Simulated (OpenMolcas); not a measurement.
**Co2+: moving the ligands**

Co2+ with 2 ligands (cyanide (C-bound)) in linear coordination (D∞h) at 1.77 Å. Ligand basis ANO-RCC-VDZP.

```json
{"Program": "OpenMolcas", "Method": "CASSCF", "Basis": "ANO-RCC-VDZP [5s4p2d1f]", "Scalar Hamiltonian": "DKH2, point nucleus", "Active space": "7 electrons in 5 orbitals (3d)", "State averaging": "2S+1 = 4 even, 10 roots; 2S+1 = 2 even, 40 roots", "Spin-orbit coupling": "RASSI with atomic mean-field integrals over the reference wave functions"}
```

Runs around this geometry, states (labels by Λ). Energies in cm-1 above the lowest state or level, χT in cm3 K/mol.

```
R (Å)  Ground state  First state of that spin  First gap with spin-orbit (degeneracies)  χT at 300 K  First state of another spin
 1.73            4Φ                  4Σ 792.2                              512.8 (2, 2)        4.926                     2Δ 15247
 1.77            4Φ                  4Σ 887.1                              512.3 (2, 2)        4.932                     2Δ 15481
 1.87            4Φ                   4Σ 1057                              510.4 (2, 2)        4.943                     2Δ 16058
```

Without dynamic correlation the repulsion within the d shell is too large (B by tens of per cent), so at a given field states of lower spin stand too high. CASSCF with metal d orbitals alone favours high spin, so a ground state of lower spin is not ruled out. Ligand-to-metal charge-transfer states are missing. With cyanide B can be far above the real value. With no ligand orbital active B as a rule stays too high, so bands that hang on it stand too high and its fall with covalency is understated. No π* orbital is active, which lowers the field, and the bond length is a model value, so 10Dq can be off either way by tens of per cent, and charge-transfer states below the high d-d states are missing. The least metal-like active orbital is 81 % on the metal (Löwdin) and no ligand orbital is active, so the numbers are rough (holds for R = 1.73). The least metal-like active orbital is 83 % on the metal (Löwdin) and no ligand orbital is active, so the numbers are rough (holds for R = 1.77). No measured value stands beside these numbers; the geometry is a model, was not optimised and need not be the one that this ion takes.

Timing: 3 timed runs behind this (inputs of 5 atoms) took 13 to 16 s of wall time each, on one thread of Arm Neoverse V1 or Arm Neoverse V2. Launch command: `OMP_NUM_THREADS=1 MOLCAS_MEM=2457 MOLCAS_PROJECT=a pymolcas a.inp > a.log`. The hosts were shared with other jobs, which can slow a run.
